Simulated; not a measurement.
Computed order of ionisation of technetium. At each step one electron was removed from each of the four highest sub-shells of the ion before, moves of one valence electron (up to charge 6) and the configuration listed by NIST were tried, and the lowest configuration was kept. Level of theory: scalar-relativistic Kohn-Sham, PBEsol, spin-polarised, spherical densities, finite nucleus; Fermi nuclear charge, rms radius of each element as measured or else 0.836 A^(1/3) + 0.57 fm (a radial shooting solver on a logarithmic mesh with Libxc functionals). Open shells are filled with parallel spins first.

\begin{tabular}{lrrrrrr}
species & lowest configuration found & NIST configuration & margin to the next tried (eV) & IE (eV) & NIST IE (eV) & kind \\ \hline
Tc & [Kr] 4d6 5s1 & [Kr] 4d5 5s2 lies 0.040 eV higher & 0.040 & 6.878 & 7.119 & exp. \\
Tc+ & [Kr] 4d5 5s1 & same & 0.821 & 15.626 & 15.260 & semi-emp. \\
Tc2+ & [Kr] 4d5 & same & 5.387 & 30.002 & 29.550 & semi-emp. \\
Tc3+ & [Kr] 4d4 & same & 8.736 & 43.245 & 41 & theory \\
Tc4+ & [Kr] 4d3 & same & 12.405 & 57.584 & 57 & theory \\
Tc5+ & [Kr] 4d2 & same & 16.319 & 72.853 & 72 & theory \\
Tc6+ & [Kr] 4d1 & same & 20.418 & 88.918 & 88 & theory \\
Tc7+ & [Kr] & same & 43.859 & 151.90 & 150 & theory \\
Tc8+ & [Ar] 3d10 4s2 4p5 & same & 30.538 & 171.50 & 169 & theory \\
Tc9+ & [Ar] 3d10 4s2 4p4 & same & 31.130 & 191.18 & 190 & theory \\
Tc10+ & [Ar] 3d10 4s2 4p3 & same & 31.734 & 217.57 & 214 & theory \\
Tc11+ & [Ar] 3d10 4s2 4p2 & same & 25.418 & 238.93 & 239 & theory \\
Tc12+ & [Ar] 3d10 4s2 4p1 & same & 27.586 & 260.25 & 262.1 & semi-emp. \\
Tc13+ & [Ar] 3d10 4s2 & same & 30.311 & 315.07 & 311 & theory \\
\end{tabular}

Reference values: NIST Atomic Spectra Database (exp. = measured, semi-emp. = semi-empirical, theory = theoretical value adopted there). Open shells are spherical and high-spin; term and fine-structure splittings are not resolved.

Time and hardware: 15 timed runs behind this took 0.13 to 0.18 s of wall time each (median 0.15 s), on one thread (processor not recorded).
